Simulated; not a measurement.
Species: Lv22+. Configuration: [Xe] 4f14 5d10 5f(5/2: 6, 7/2: 7) 6s1 6p(1/2: 2, 3/2: 0) (not the ground configuration). Calculated with a radial shooting solver on a logarithmic mesh with Libxc functionals: Dirac Kohn-Sham, PBE, spin-unpolarised, spherical densities, finite nucleus; Fermi nuclear charge, rms radius 6.12 fm (estimated from 0.836 A^(1/3) + 0.57 fm).

Spin-orbit splittings of the eigenvalues, e(l+1/2) - e(l-1/2), with zeta = 2 splitting/(2l+1) and mean radii in bohr:

| shell | occ. | splitting (eV) | zeta (eV) | <r> j=l-1/2 | <r> j=l+1/2 |
|---|---|---|---|---|---|
| 2p | 6 | 13320 | 8880 | 0.02864 | 0.04280 |
| 3p | 6 | 3242 | 2161 | 0.09190 | 0.1171 |
| 3d | 10 | 527.0 | 210.8 | 0.09960 | 0.1063 |
| 4p | 6 | 936.4 | 624.3 | 0.2095 | 0.2549 |
| 4d | 10 | 145.1 | 58.02 | 0.2458 | 0.2575 |
| 4f | 14 | 43.26 | 12.36 | 0.2362 | 0.2417 |
| 5p | 6 | 279.2 | 186.1 | 0.4249 | 0.5092 |
| 5d | 10 | 39.38 | 15.75 | 0.5304 | 0.5530 |
| 5f | 13 | 9.571 | 2.735 | 0.6001 | 0.6112 |
| 6p | 2 | 84.28 | 56.19 | 0.8197 | 0.9558 |

Time and hardware: the run behind this took 0.25 s (wall time) on one thread (processor not recorded).
